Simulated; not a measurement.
A set of 12 reactions (ligand exchange), with CCSD(T)/CBS values in kJ/mol:

```csv
reaction,ΔE
`B[CH2][AlH][GeH3]` + `N=CO` → `BN=CO` + `[CH3][AlH][GeH3]`,-62.1
`[SiH3]B1OCO1` + `NC(O)(O)F` → `NC(O)(F)O[SiH3]` + `B1OCO1`,-99.1
`F[CH](F)[AlH2]` + `C=C(F)[SiH2]O` → `C=C(F)[SiH2][O][AlH2]` + `FCF`,-219.3
`B[SiH](C)[SiH3]` + `CB(O)S` → `CB(S)O[SiH3]` + `B[SiH2]C`,-76.1
`[SH][Ga]([Cl])[Cl]` + `O=C/C=C\O` → `[Cl][Ga-]1([Cl])[O]C=CC=[O+]1` + H₂S,-72.8
`NB[Se][SiH3]` + `[NH2][In]([OH])[SH]` → `[NH2][In]([SH])[O][SiH3]` + `NB[SeH]`,-47.9
`[GaH2][AsH2]` + `BO` → `B[O][GaH2]` + `[AsH3]`,3.5
`CSB(Cl)Cl` + `O[SiH3]` → `[SiH3]OB(Cl)Cl` + CH₃SH,-52.5
`BB[SiH2]O` + `N=C(N)S` → `N=C(S)N[SiH2]O` + `BB`,-49.0
`[F][GeH2][CH2][SiH3]` + NH₃ → `[NH2][GeH2][F]` + `C[SiH3]`,-20.6
`[SiH3][NH][SbH2]` + `C1NCS1` → `[SiH3]N1CSC1` + `[NH2][SbH2]`,13.6
`FB(F)F` + HBr → `FB(F)Br` + H–F,71.7
```

Computed with an electronic-structure code on PBE0-D4/def2-TZVP structures; ΔE is electronic, products minus reactants. CCSD(T)/CBS is the MP2 limit (def2-TZVPP, def2-QZVPP) plus CCSD(T) − MP2 in def2-TZVPP, frozen cores. This one scheme is used for every species. Functionals use def2-TZVPP. B3LYP here is the variant with VWN-RPA as its local correlation; programs differ in this. def2 core potentials past Kr. For As, Br, Ga, Ge, In, Sb, Se outer-core shells are correlated without core-valence functions, which leaves a few kJ/mol of doubt a bond. Scalar relativity is left out up to krypton. One conformer a species, not always the lowest. Close contacts that the SMILES don't draw, and that count in the energies: Al···F 1.96 Å in `F[CH](F)[AlH2]`; Al···F 2.08 Å in `C=C(F)[SiH2][O][AlH2]`; H···B 1.34 Å in `BB[SiH2]O`.

Problem. Give the mean, mean absolute and largest difference (level minus CCSD(T)/CBS, kJ/mol) for: PBE-D4, r2SCAN-D4, PBE0-D4, ωB97X-V, PBE, r2SCAN, PBE0, B3LYP, MP2/def2-TZVPP, MP2/def2-QZVPP, SCS-MP2/def2-QZVPP, HF/CBS(def2), MP2/CBS(def2), CCSD/CBS(def2). (An estimate is asked.)

Solution. The calculation gave: 
```csv
level,mean,mean absolute,largest
PBE-D4,12.1,16.0,34.7
r2SCAN-D4,2.8,6.1,14.1
PBE0-D4,6.9,8.9,20.2
ωB97X-V,-2.1,4.6,-12.8
PBE,12.9,17.3,37.0
r2SCAN,3.2,6.7,15.2
PBE0,7.6,10.4,20.2
B3LYP,-2.2,9.0,-18.7
MP2/def2-TZVPP,-2.1,3.1,-7.5
MP2/def2-QZVPP,-1.3,3.3,-7.9
SCS-MP2/def2-QZVPP,-5.7,6.1,-15.5
HF/CBS(def2),-22.0,26.9,-95.6
MP2/CBS(def2),-0.1,4.3,-8.3
CCSD/CBS(def2),-3.0,3.6,-14.2
```

The largest T1 diagnostic in the set is 0.018, for `O=C/C=C\O` (customary mark 0.02).

CCSD(T)/CBS is a level of theory with its own doubt, and the functionals carry their triple-zeta basis error, so these figures describe this set and don't rank the functionals.

Wall-clock times of runs on species here (2 to 13 atoms): PBE-D4/def2-TZVPP single point (48 runs), 0.2 to 10 s each on 2 to 4 threads, plus one NVIDIA H100 GPU for 2 of the runs; wB97X-V/def2-TZVPP single point (48 runs), 0.4 to 33 s each on 2 to 4 threads, plus one NVIDIA H100 GPU for 2 of the runs; MP2/def2-QZVPP single point (36 runs), 3.2 to 45 s each on 2 to 4 threads, plus one NVIDIA H100 GPU for 3 of the runs; PBE0-D4/def2-TZVP vibrational analysis (38 runs), 1.2 s to 3.1 min each on 2 to 4 threads, plus one NVIDIA H100 GPU for one of the runs. They ran on various AMD EPYC, Arm Neoverse and Intel Xeon processors (where recorded). Some hosts and some GPUs were shared, so the times are rough. The program was a development build.
